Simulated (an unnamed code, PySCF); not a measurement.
H4SiSn, singlet, at a GFN2-xTB geometry (such geometries of metal compounds can be far from the true shape) (all electrons, no relativity), with bond 2-1 at 2.4 times its length. Base run: CASSCF(4,3)/STO-3G in PySCF.

Input for PySCF:
```python
from pyscf import gto, scf, mcscf
import numpy

mol = gto.Mole()
mol.atom = '''
    Sn   -0.013149    0.516262    0.438654
    H    -0.446783    3.158015   -2.982740
    Si    0.048158   -1.523472   -1.168652
    H     1.025316   -1.473344   -2.267988
    H    -1.230903   -1.834672   -1.830907
    H     0.382654   -2.793460   -0.485737
'''
mol.basis = 'sto-3g'
mol.charge = 0
mol.spin = 0
mol.verbose = 4
mol.build()

mf = scf.RHF(mol)
mf.kernel()
mc = mcscf.CASSCF(mf, 3, 4)
mc.fix_spin_(ss=0.0)
mc.kernel()
occ = numpy.linalg.eigvalsh(mc.fcisolver.make_rdm1(mc.ci, mc.ncas, mc.nelecas))[::-1]
ss = mc.fcisolver.spin_square(mc.ci, mc.ncas, mc.nelecas)[0]
print('natural occupations', occ.round(4), ' <S^2>', round(ss, 4))
```

Programs used: unnamed code, PySCF; a row that names a program was run with it.

Each row names what was changed in the base input (with any setting that the change needs).

| change | ΔE vs base (mEh) | natural occupations | <S^2> of the state | outcome |
|---|---|---|---|---|
| base | 0.000 | 2.00 1.03 0.97 | 0.00 | converged |
| active space = 10 electrons, 9 orbitals | - | - | - | not converged |
| orbitals = fixed (CASCI) | ___ | 2.00 1.05 0.95 | 0.00 | converged |
| code = unnamed; correction = SC-NEVPT2, all electrons | ___ | - | - | converged |
| active space = 2 electrons, 2 orbitals | 0.000 | 1.03 0.97 | 0.00 | converged |
| active space = 2 electrons, 3 orbitals | 0.005 | 1.03 0.97 0.00 | 0.00 | converged |
| state_average = 2 states | 0.355 | - | - | converged |
| active space = 6 electrons, 6 orbitals | ___ | ___ | 0.00 | converged |
| solver = newton | -0.001 | 2.00 1.03 0.97 | 0.00 | converged |
| fix_spin_ = off | 0.000 | 2.00 1.03 0.97 | 0.00 | converged |
| conv_tol = 1e-5 | 0.123 | 2.00 1.05 0.95 | 0.00 | converged |

Complete the blanks.


- orbitals = fixed (CASCI), ΔE vs base (mEh): 1.984
- code = unnamed; correction = SC-NEVPT2, all electrons, ΔE vs base (mEh): -56.521
- active space = 6 electrons, 6 orbitals, ΔE vs base (mEh): -26.165
- active space = 6 electrons, 6 orbitals, natural occupations: 1.98 1.94 1.02 0.98 0.06 0.03

Active orbitals are taken around the Fermi level unless the row says otherwise; CASSCF can end in different local minima, and two programs can end on different orbitals. State-averaged rows give the lowest state.

The unnamed code warned in this series: the state or the total is in doubt.
